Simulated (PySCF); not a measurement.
# [Nd(CN)4]−: one run

[Nd(CN)4]− (singlet in the valence; each metal's 4f electrons, 3 of them, lie in its core potential, out of spins and levels). PySCF 2.14.0, RKS BP86, Nd lcecp-1-SVP with ECP49, C def2-SVP, N def2-SVP; non-relativistic Hamiltonian with scalar-relativistic core potentials where named; density fitting; no spin-orbit coupling. Purpose: level BP86.

```python
mol = gto.M(atom='''
Nd    -0.00000     0.00000    -0.00000
C      1.43113     1.43113     1.43113
N      2.10509     2.10509     2.10509
C     -1.43113    -1.43113     1.43113
N     -2.10509    -2.10509     2.10509
C      1.43113    -1.43113    -1.43113
N      2.10509    -2.10509    -2.10509
C     -1.43113     1.43113    -1.43113
N     -2.10509     2.10509    -2.10509''',
    basis={'Nd': 'lcecp-1-SVP', 'C': 'def2-SVP', 'N': 'def2-SVP'},
    ecp={'Nd': 'lcecp-1-SVP'},
    charge=-1, spin=0)
mf = dft.RKS(mol, xc='B88,P86')
mf.grids.atom_grid = (75, 302)  # f atoms: unpruned, at least (60, 302)
mf = mf.density_fit()  # fitting sets: Nd AutoAux, C def2-universal-JKFIT, N def2-universal-JKFIT
mf.conv_tol = 1e-08; mf.max_cycle = 55
mf.kernel(dm0)  # dm0: converged density of the relaxed state
mf.nuc_grad_method().kernel()
```

Run from Python with OMP_NUM_THREADS=4; the lines above give its settings. Where DIIS fails, smearing, a level shift and second-order steps follow.
It took 18 s on 4 threads of Intel(R) Xeon(R) Processor @ 2.50GHz (Skylake/Cascade Lake), with other jobs on the host, from an already converged density.

(1) Where do the frontier levels lie, over both spins?

(2) What are the Mulliken charges and spins?

(3) What forces act on the atoms (eV/Å)?

The geometry was relaxed with PBE0 (Nd lcecp-1-SVP with ECP49, C def2-SVP, N def2-SVP).

An lcecp potential fixes the number of 4f electrons, so in runs with it no electron can move into or out of that shell.

Results:

(1) HOMO -4.33 eV, LUMO 0.14 eV. The 4f levels lie in the core potential and are missing.

(2) 
| atom | charge (e) | spin (e) |
| --- | --- | --- |
| Nd1 | 1.072 | 0.000 |
| C2 | -0.392 | 0.000 |
| N3 | -0.126 | 0.000 |
| C4 | -0.392 | 0.000 |
| N5 | -0.126 | 0.000 |
| C6 | -0.392 | 0.000 |
| N7 | -0.126 | 0.000 |
| C8 | -0.392 | 0.000 |
| N9 | -0.126 | 0.000 |
The spin of the 4f electrons in the core isn't counted.

(3) 
```
Nd   0.00  0.00  0.00
C   -0.93 -0.93 -0.93
N    0.95  0.95  0.95
C    0.93  0.93 -0.93
N   -0.95 -0.95  0.95
C   -0.93  0.93  0.93
N    0.95 -0.95 -0.95
C    0.93 -0.93  0.93
N   -0.95  0.95 -0.95
```
Forces carry noise of the integration grid, about 0.01 to 0.03 eV/Å.
